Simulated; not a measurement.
A nudged elastic band was laid between two geometries of C$_{2}$H$_{4}$AlN (8 atoms, charge 0, multiplicity 1).

Theory: RKS PBE-D4/def2-SVP.

```json
{
  "movable images": "9",
  "climbing image": "yes",
  "spring": "5.0 eV/Å²",
  "optimiser": "quadratic models (default)",
  "start path": "through a guess of the saddle point",
  "force threshold": "0.05 eV/Å",
  "iteration limit": "60",
  "end points": "relaxed"
}
```

Image 0:

```xyz
8
Properties=species:S:1:pos:R:3
C -0.217 2.096 0.371
C -0.075 0.794 0.137
N 0.055 -0.395 -0.077
Al 0.245 -2.149 -0.392
H -0.551 2.770 -0.430
H -0.003 2.507 1.369
H -0.093 -2.642 -1.865
H 0.732 -3.038 0.832
```

Image 10:

```xyz
8
Properties=species:S:1:pos:R:3
C -0.242 1.777 0.227
C -0.257 0.495 -0.064
N -0.103 -0.715 -0.359
Al 1.566 -2.083 -0.384
H 0.095 2.515 -0.521
H -0.586 2.144 1.207
H -0.936 -1.186 -0.756
H 0.555 -3.006 0.595
```

Task: Which bonds break or form, and what moves?

Result: Bonds broken: Al4–H7. Bonds formed: N3–H7.

Task: Give the energies along the band, and the barrier.

Result: The run converged. The highest image is number 7 of 0 to 10, 252.6 kJ/mol above the first end and 76.3 kJ/mol above the last; the last end lies 176.3 kJ/mol above the first. A vibrational analysis at the climbing image gives one clearly imaginary mode, 1218i cm⁻¹: a first-order saddle point. The orbitals stay closed-shell, which can raise the energy where a bond breaks towards radicals; this wasn't checked here.

```tsv
image	path coordinate (Å)	energy (kJ/mol)	Al4–H7 (Å)	N3–H7 (Å)
0	0.00	0.0	1.59	2.88
1	0.39	1.6	1.59	2.84
2	0.78	6.6	1.59	2.81
3	1.16	15.8	1.59	2.74
4	1.55	42.0	1.58	2.51
5	1.94	104.5	1.58	2.16
6	2.33	193.4	1.63	1.76
7	2.71	252.6	1.77	1.33
8	3.19	207.6	2.18	1.06
9	3.67	181.7	2.51	1.04
10	4.14	176.3	2.68	1.04
```

Task: What is the geometry of the highest image?

Result: 
```xyz
8
Properties=species:S:1:pos:R:3
C -0.232 1.886 0.250
C -0.060 0.573 0.192
N 0.085 -0.646 0.005
Al 0.669 -2.345 -0.690
H -0.125 2.505 -0.656
H -0.467 2.388 1.202
H -0.610 -1.161 -1.004
H 0.833 -3.257 0.644
```

Task: What are the harmonic wavenumbers there?

Result: 1218i, 124, 181, 341, 396, 446, 523, 603, 689, 737, 918, 1152, 1369, 1573, 1753, 2034, 3068, 3164 cm⁻¹.

The band took 21 iterations and about 10 core-minutes.

The run took 10 min on 1 thread of Arm Neoverse N1, with other jobs on the host, peak memory 0.12 GiB.
